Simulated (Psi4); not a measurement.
C$_{6}$H$_{7}$, charge +1, singlet, at a GFN2-xTB geometry (a state made from the parent by changing its charge); M06-2X/3-21G (Psi4).

Input for Psi4:
```
memory 2 GB

molecule {
1 1
  C    -0.01515903   -1.21919119   -0.24620081
  C     1.22176268   -0.94216196   -0.24474904
  C     1.29338382    0.57718316   -0.19479890
  C     0.24647538    1.28980862    0.18217952
  C    -1.07919537    0.70105320    0.52124576
  C    -1.31864262   -0.71740437   -0.14373502
  H     2.13142724   -1.50738160   -0.28876970
  H     2.26012098    0.96916819   -0.46559405
  H     0.34344149    2.35908445    0.32018135
  H    -1.89358271    1.33284049    0.16184182
  H    -1.16426677    0.65055858    1.61181948
  H    -1.81210227   -0.65192459   -1.11806823
  H    -1.95678691   -1.28807024    0.53494007
}

set basis 3-21g
set e_convergence 1e-8

energy('m06-2x')
print_variables()
```

Task: Write the output that Psi4 gives for this input, abridged.

Result: 
```
   => Loading Basis Set <=

    Name: 3-21G
    Role: ORBITAL
    Keyword: BASIS

         ---------------------------------------------------------
                                   SCF
               by Justin Turney, Rob Parrish, Andy Simmonett
                          and Daniel G. A. Smith
                              RKS Reference
         ---------------------------------------------------------

  ==> Geometry <==

    Molecular point group: c1
    Full point group: C1

    Geometry (in Angstrom), charge = 1, multiplicity = 1:

       Center              X                  Y                   Z               Mass
    ------------   -----------------  -----------------  -----------------  -----------------
         C           -0.041411477890    -1.195793651008    -0.236708244005    12.000000000000
         C            1.195510232110    -0.918764421008    -0.235256474005    12.000000000000
         C            1.267131372110     0.600580698992    -0.185306334005    12.000000000000
         C            0.220222932110     1.313206158992     0.191672085995    12.000000000000
         C           -1.105447817890     0.724450738992     0.530738325995    12.000000000000
         C           -1.344895067890    -0.694006831008    -0.134242454005    12.000000000000
         H            2.105174792110    -1.483984061008    -0.279277134005     1.007825032230
         H            2.233868532110     0.992565728992    -0.456101484005     1.007825032230
         H            0.317189042110     2.382481988992     0.329673915995     1.007825032230
         H           -1.919835157890     1.356238028992     0.171334385995     1.007825032230
         H           -1.190519217890     0.673956118992     1.621312045995     1.007825032230
         H           -1.838354717890    -0.628527051008    -1.108575664005     1.007825032230
         H           -1.983039357890    -1.264672701008     0.544432635995     1.007825032230

  Running in c1 symmetry.

  Rotational constants: A =      0.19602  B =      0.16434  C =      0.09444 [cm^-1]
  Rotational constants: A =   5876.58450  B =   4926.80188  C =   2831.11704 [MHz]
  Nuclear repulsion =  212.087031267421850

  Charge       = 1
  Multiplicity = 1
  Electrons    = 42
  Nalpha       = 21
  Nbeta        = 21

  ==> Algorithm <==

  SCF Algorithm Type is DF.
  DIIS enabled.
  MOM disabled.
  Fractional occupation disabled.
  Guess Type is SAD.
  Energy threshold   = 1.00e-08
  Density threshold  = 1.00e-06
  Integral threshold = 1.00e-12

  ==> Primary Basis <==

  Basis Set: 3-21G
    Blend: 3-21G
    Number of shells: 44
    Number of basis functions: 68
    Number of Cartesian functions: 68
    Spherical Harmonics?: false
    Max angular momentum: 1

  ==> DFT Potential <==

   => LibXC <=

    Version 7.1.2
    S. Lehtola, C. Steigemann, M. J. T. Oliveira, and M. A. L. Marques,  SoftwareX 7, 1–5 (2018) (10.1016/j.softx.2017.11.002)

   => Composite Functional: M06-2X <=

    Hybrid M06-2X Meta-GGA XC Functional  (10.1007/s00214-007-0310-x)
    Y. Zhao and D. G. Truhlar,  Theor. Chem. Acc., 120, 215, 2008

    Deriv               =              1
    GGA                 =           TRUE
    Meta                =           TRUE

    Exchange Hybrid     =           TRUE
    MP2 Hybrid          =          FALSE

   => Exchange Functionals <=

    1.0000   XC_HYB_MGGA_X_M06_2X

   => Exact (HF) Exchange <=

    0.5400               HF

   => Correlation Functionals <=

    1.0000   XC_MGGA_C_M06_2X

   => LibXC Density Thresholds  <==

    XC_MGGA_C_M06_2X:  1.00E-12
    XC_HYB_MGGA_X_M06_2X:  1.00E-15

   => Molecular Quadrature <=

    Radial Scheme          =       TREUTLER
    Pruning Scheme         =           NONE
    Nuclear Scheme         =       TREUTLER

    Blocking Scheme        =         OCTREE
    BS radius alpha        =              1
    Pruning alpha          =              1
    Radial Points          =             75
    Spherical Points       =            302
[...]

    J tasked:                   Yes
    K tasked:                   Yes
    wK tasked:                   No
    Algorithm:                 Core
    Schwarz Cutoff:           1E-12
    Mask sparsity (%):       1.2111
    Fitting Condition:        1E-10

   => Auxiliary Basis Set <=

  Basis Set: (3-21G AUX)
    Blend: DEF2-UNIVERSAL-JKFIT
    Number of shells: 192
    Number of basis functions: 674
    Number of Cartesian functions: 674
    Spherical Harmonics?: false
    Max angular momentum: 4

  Minimum eigenvalue in the overlap matrix is 3.7289935965E-03.
  Reciprocal condition number of the overlap matrix is 7.5227336537E-04.
    Using symmetric orthogonalization.

  ==> Pre-Iterations <==

  SCF Guess: Superposition of Atomic Densities via on-the-fly atomic UHF (no occupation information).

   -------------------------
    Irrep   Nso     Nmo
   -------------------------
     A         68      68
   -------------------------
    Total      68      68
   -------------------------

  ==> Iterations <==

                           Total Energy        Delta E     RMS |[F,P]|

   @DF-RKS iter SAD:  -230.96467924543646   -2.30965e+02   0.00000e+00
   @DF-RKS iter   1:  -230.95135780254492    1.33214e-02   6.60285e-03 ADIIS/DIIS
   @DF-RKS iter   2:  -230.94565405789072    5.70374e-03   6.83600e-03 ADIIS/DIIS
   @DF-RKS iter   3:  -231.05166965326026   -1.06016e-01   1.51986e-03 ADIIS/DIIS
   @DF-RKS iter   4:  -231.05722624291099   -5.55659e-03   3.80123e-04 ADIIS/DIIS
   @DF-RKS iter   5:  -231.05753224759465   -3.06005e-04   1.76381e-04 ADIIS/DIIS
   @DF-RKS iter   6:  -231.05761306045540   -8.08129e-05   3.26805e-05 DIIS
   @DF-RKS iter   7:  -231.05761710083732   -4.04038e-06   1.47268e-05 DIIS
   @DF-RKS iter   8:  -231.05761785380759   -7.52970e-07   2.56864e-06 DIIS
   @DF-RKS iter   9:  -231.05761796201131   -1.08204e-07   7.48430e-07 DIIS
   @DF-RKS iter  10:  -231.05761796900299   -6.99168e-09   4.92923e-07 DIIS
  Energy and wave function converged.

  ==> Post-Iterations <==

   Electrons on quadrature grid:
      Ntotal   =   41.9999783811 ; deviation = -2.162e-05

    Orbital Energies [Eh]
    ---------------------

    Doubly Occupied:

[...]
    Virtual:

[...]
    Final Occupation by Irrep:
              A
    DOCC [    21 ]
    NA   [    21 ]
    NB   [    21 ]

  @DF-RKS Final Energy:  -231.05761796900299

   => Energetics <=

    Nuclear Repulsion Energy =            212.0870312674218496
    One-Electron Energy =                -719.5765405207944241
    Two-Electron Energy =                 293.1219658107978034
    DFT Exchange-Correlation Energy =     -16.6900745264281767
    Empirical Dispersion Energy =           0.0000000000000000
    VV10 Nonlocal Energy =                  0.0000000000000000
    Total Energy =                       -231.0576179690029903

Computation Completed

Properties will be evaluated at   0.000000,   0.000000,   0.000000 [a0]

Properties computed using the SCF density matrix

 Multipole Moments:

 ------------------------------------------------------------------------------------
     Multipole            Electronic (a.u.)      Nuclear  (a.u.)        Total (a.u.)
 ------------------------------------------------------------------------------------

 L = 1.  Multiply by 2.5417464519 to convert [e a0] to [Debye]
 Dipole X            :          1.9043409           -2.1332269           -0.2288859
 Dipole Y            :         -2.3147866            1.9012425           -0.4135441
 Dipole Z            :         -0.7424152            0.7713487            0.0289335
 Magnitude           :                                                    0.4735448

 ------------------------------------------------------------------------------------

  Variable Map:
  ----------------------------------------------------------------------------
[...]
  Array Variable Map:
  ----------------------------------------------------------------------------
[...]
[...]
```
